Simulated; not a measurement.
## Two structures, one formula

The two ends of one reaction step of C₃H₈OZn, singlet (PBE0-D4/def2-TZVP).

A:

Zn1  (-1.046, 0.180, -0.650)
C2  (1.579, -0.102, 0.980)
C3  (-2.360, -1.085, -1.253)
O4  (0.083, 1.462, -0.151)
C5  (1.280, 1.320, 0.549)
H6  (0.788, -0.482, 1.635)
H7  (1.657, -0.762, 0.108)
H8  (2.524, -0.166, 1.528)
H9  (-3.368, -0.694, -1.103)
H10  (-2.269, -2.021, -0.698)
H11  (-2.229, -1.302, -2.315)
H12  (2.110, 1.687, -0.073)
H13  (1.252, 1.964, 1.441)
(Å)

B:

```tsv
atom	x (Å)	y (Å)	z (Å)
Zn1	-0.3820	-0.8412	-0.0844
C2	1.2244	-1.0676	1.0118
C3	-2.0163	-0.9187	-1.1402
O4	-0.0473	1.7052	-0.3603
C5	0.8983	2.2421	0.1480
H6	1.1739	-0.4800	1.9342
H7	1.3563	-2.1126	1.3046
H8	2.1298	-0.7688	0.4737
H9	-2.7795	-0.2638	-0.7099
H10	-2.4317	-1.9278	-1.1981
H11	-1.8279	-0.5727	-2.1606
H12	1.0621	3.3304	0.0437
H13	1.6400	1.6752	0.7376
```

Program: an electronic-structure code. Basis: def2-TZVPP. Cores are frozen in the correlated methods. The 3s and 3p shells of Cu and Zn are frozen; filled d shells are correlated. B3LYP uses VWN-RPA correlation.

Which structure is lower at CCSD(T), and by how much? (To be estimated.)

By the calculation: A, by 1.113 eV (electronic energy, against the other). By their contacts, A is C₃H₈OZn ([CH3][CH2][O][Zn][CH3]) and B is a complex of C₂H₆Zn ([CH3][Zn][CH3]) + CH₂O ([CH2][O]).

All methods give the same order:

```csv
method,E(B) − E(A) (eV)
SPW92,1.514
PBE-D4,1.166
BLYP-D4,1.015
r2SCAN-D4,1.232
B97M-V,1.191
PBE0-D4,1.262
B3LYP-D4,1.112
r2SCAN0-D4,1.294
BHLYP-D4,1.209
CAM-B3LYP-D4,1.207
wB97X-V,1.213
wB97M-V,1.127
B2PLYP,1.127
PBE-QIDH,1.306
RPA on PBE,1.023
HF,1.072
MP2,1.183
CCSD,1.137
CCSD(T),1.113
```

No T1 diagnostic of these runs exceeds 0.015.

Labels in which every atom is bracketed show which atoms are joined, not bond orders.

For scale, one of the runs: CCSD(T)/def2-TZVPP, 300 basis functions, launched by `dft run in.yaml --threads 4 --pin off --events-out ev --progress --plain --max-ram 66560MiB --backend cuda --devices 0, --max-vram 37GiB`. Time: 16 s of wall clock on 4 CPU threads of an AMD EPYC 7R13 and a share of one NVIDIA H100; the host was shared. Peak host memory: 0.86 GiB.
